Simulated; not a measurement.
Molecular dynamics of H$_{7}$N$_{3}$Si

input.yaml

```yaml
crystal:
  periodic: [false, false, false]
  atoms:
    - { symbol: Si, position_ang: [-0.012804, -0.0164, -0.062948] }
    - { symbol: H, position_ang: [0.030018, -0.247899, 1.426044] }
    - { symbol: "N", position_ang: [1.672658, 0.179637, -0.473198] }
    - { symbol: H, position_ang: [2.353551, -0.397405, 0.021247] }
    - { symbol: H, position_ang: [1.934771, 0.283101, -1.454758] }
    - { symbol: "N", position_ang: [-0.749476, 1.392564, -0.762299] }
    - { symbol: H, position_ang: [-1.763743, 1.47772, -0.706239] }
    - { symbol: H, position_ang: [-0.294039, 2.292535, -0.613563] }
    - { symbol: "N", position_ang: [-1.03554, -1.312816, -0.628006] }
    - { symbol: H, position_ang: [-0.953756, -2.219824, -0.16777] }
    - { symbol: H, position_ang: [-1.17584, -1.431213, -1.632609] }
basis:
  gaussian: { orbitals: "6-31G*" }
hamiltonian:
  xc: pbe
  dispersion: d4
md:
  timestep: 0.5
  n_steps: 100
  ensemble: nvt_nose_hoover
  temperature: 100.0
  initial_velocities: maxwell_boltzmann
  seed: 894948
  nose_hoover: { tau: 50.0, chain_length: 5 }
```

Command:

```bash
$ dft run input.yaml --threads 1 --pin off --max-ram 2048MiB --backend cpu --events-out ev --progress --plain --runs-dir out
```

It starts from a relaxed structure.

Output, in part (one step line in 4, the closing report, with atoms numbered from 0):

```
md step     0: t =     0.00 fs  T =   100.0 K  F+E_penalty+E_count = -12453.61642177 eV  E_kin = 0.116334 eV  conserved = -12453.50008777 eV  (27 SCF iters)
md step     4: t =     2.00 fs  T =    78.8 K  F+E_penalty+E_count = -12453.59125438 eV  E_kin = 0.091647 eV  conserved = -12453.49961503 eV  (30 SCF iters)
md step     8: t =     4.00 fs  T =    72.3 K  F+E_penalty+E_count = -12453.58393456 eV  E_kin = 0.084150 eV  conserved = -12453.49985017 eV  (31 SCF iters)
md step    12: t =     6.00 fs  T =    54.3 K  F+E_penalty+E_count = -12453.56270560 eV  E_kin = 0.063114 eV  conserved = -12453.49978088 eV  (31 SCF iters)
md step    16: t =     8.00 fs  T =    38.4 K  F+E_penalty+E_count = -12453.54398343 eV  E_kin = 0.044656 eV  conserved = -12453.49966626 eV  (31 SCF iters)
md step    20: t =    10.00 fs  T =    37.4 K  F+E_penalty+E_count = -12453.54285395 eV  E_kin = 0.043542 eV  conserved = -12453.49988837 eV  (31 SCF iters)
md step    24: t =    12.00 fs  T =    24.1 K  F+E_penalty+E_count = -12453.52673511 eV  E_kin = 0.028033 eV  conserved = -12453.49951124 eV  (32 SCF iters)
md step    28: t =    14.00 fs  T =    44.4 K  F+E_penalty+E_count = -12453.55050342 eV  E_kin = 0.051704 eV  conserved = -12453.49998638 eV  (31 SCF iters)
md step    32: t =    16.00 fs  T =    39.9 K  F+E_penalty+E_count = -12453.54420169 eV  E_kin = 0.046393 eV  conserved = -12453.49958530 eV  (31 SCF iters)
md step    36: t =    18.00 fs  T =    53.6 K  F+E_penalty+E_count = -12453.55981717 eV  E_kin = 0.062363 eV  conserved = -12453.49993039 eV  (31 SCF iters)
md step    40: t =    20.00 fs  T =    50.0 K  F+E_penalty+E_count = -12453.55442682 eV  E_kin = 0.058141 eV  conserved = -12453.49973731 eV  (32 SCF iters)
md step    44: t =    22.00 fs  T =    44.9 K  F+E_penalty+E_count = -12453.54754191 eV  E_kin = 0.052192 eV  conserved = -12453.49968576 eV  (31 SCF iters)
md step    48: t =    24.00 fs  T =    45.4 K  F+E_penalty+E_count = -12453.54741334 eV  E_kin = 0.052850 eV  conserved = -12453.49995574 eV  (31 SCF iters)
md step    52: t =    26.00 fs  T =    25.5 K  F+E_penalty+E_count = -12453.52294280 eV  E_kin = 0.029666 eV  conserved = -12453.49948323 eV  (23 SCF iters)
md step    56: t =    28.00 fs  T =    37.9 K  F+E_penalty+E_count = -12453.53700472 eV  E_kin = 0.044143 eV  conserved = -12453.49993441 eV  (31 SCF iters)
md step    60: t =    30.00 fs  T =    33.7 K  F+E_penalty+E_count = -12453.53056137 eV  E_kin = 0.039154 eV  conserved = -12453.49955713 eV  (31 SCF iters)
md step    64: t =    32.00 fs  T =    52.3 K  F+E_penalty+E_count = -12453.55119876 eV  E_kin = 0.060835 eV  conserved = -12453.49985069 eV  (31 SCF iters)
md step    68: t =    34.00 fs  T =    56.2 K  F+E_penalty+E_count = -12453.55364231 eV  E_kin = 0.065376 eV  conserved = -12453.49972462 eV  (31 SCF iters)
md step    72: t =    36.00 fs  T =    61.5 K  F+E_penalty+E_count = -12453.55781861 eV  E_kin = 0.071556 eV  conserved = -12453.49972308 eV  (31 SCF iters)
md step    76: t =    38.00 fs  T =    68.9 K  F+E_penalty+E_count = -12453.56399867 eV  E_kin = 0.080160 eV  conserved = -12453.49982851 eV  (31 SCF iters)
md step    80: t =    40.00 fs  T =    59.2 K  F+E_penalty+E_count = -12453.55009346 eV  E_kin = 0.068887 eV  conserved = -12453.49956204 eV  (31 SCF iters)
md step    84: t =    42.00 fs  T =    67.6 K  F+E_penalty+E_count = -12453.55771970 eV  E_kin = 0.078650 eV  conserved = -12453.49987030 eV  (32 SCF iters)
md step    88: t =    44.00 fs  T =    59.6 K  F+E_penalty+E_count = -12453.54553948 eV  E_kin = 0.069312 eV  conserved = -12453.49950678 eV  (31 SCF iters)
md step    92: t =    46.00 fs  T =    73.4 K  F+E_penalty+E_count = -12453.55937826 eV  E_kin = 0.085332 eV  conserved = -12453.49985224 eV  (31 SCF iters)
md step    96: t =    48.00 fs  T =    71.8 K  F+E_penalty+E_count = -12453.55453895 eV  E_kin = 0.083575 eV  conserved = -12453.49963266 eV  (31 SCF iters)
md step   100: t =    50.00 fs  T =    73.6 K  F+E_penalty+E_count = -12453.55390734 eV  E_kin = 0.085602 eV  conserved = -12453.49963531 eV  (27 SCF iters)
Total energy: -12453.55393866 eV, -457.6596659236 hartree
Atom 0 at    -0.011761    -0.023274    -0.060310 Å, force     0.416648     0.289364    -0.794042 eV/Å
Atom 1 at     0.110997    -0.271094     1.401135 Å, force    -0.143002    -0.030605     0.329506 eV/Å
Atom 2 at     1.689436     0.184908    -0.477002 Å, force     0.369327    -0.401067     0.295988 eV/Å
Atom 3 at     2.422243    -0.274417     0.103774 Å, force    -0.693691     0.307337    -0.458325 eV/Å
Atom 4 at     2.008738     0.268966    -1.450315 Å, force    -0.194920     0.004532     0.272850 eV/Å
Atom 5 at    -0.746632     1.401529    -0.761808 Å, force    -0.049819    -0.653492     0.097940 eV/Å
Atom 6 at    -1.762493     1.400892    -0.859175 Å, force     0.046068     0.162795     0.106271 eV/Å
Atom 7 at    -0.362826     2.320758    -0.563370 Å, force     0.010351     0.078961     0.002665 eV/Å
Atom 8 at    -1.067187    -1.316210    -0.623212 Å, force     0.189311    -0.040665    -0.116627 eV/Å
Atom 9 at    -0.883835    -2.244621    -0.221863 Å, force    -0.094965     0.230595    -0.118514 eV/Å
Atom 10 at    -1.263813    -1.402584    -1.631922 Å, force     0.144691     0.052244     0.382287 eV/Å
Dipole moment:     0.103753    -0.137055    -0.209184 e Å
```

All steps were run. The conserved energy stayed within 0.056 meV per atom of its start (net change 0.041 meV per atom), so the integration is sound. The mean temperature of the second half is 44 % below the set value. A run of 0.05 ps of so small a system gives no equilibrium averages.

The same pairs are bonded in the first frame and the last. Pairs count as bonded within 1.25 times the sum of covalent radii (0.12 Å more for H–H).

Last frame:

```xyz
11
Properties=species:S:1:pos:R:3
Si -0.012 -0.023 -0.060
H 0.111 -0.271 1.401
N 1.689 0.185 -0.477
H 2.422 -0.274 0.104
H 2.009 0.269 -1.450
N -0.747 1.401 -0.762
H -1.762 1.401 -0.859
H -0.363 2.321 -0.563
N -1.067 -1.316 -0.623
H -0.884 -2.245 -0.222
H -1.264 -1.403 -1.632
```

Run time: 4.7 min on 1 thread of Arm Neoverse V1, with other jobs on the host, peak memory 0.11 GiB.
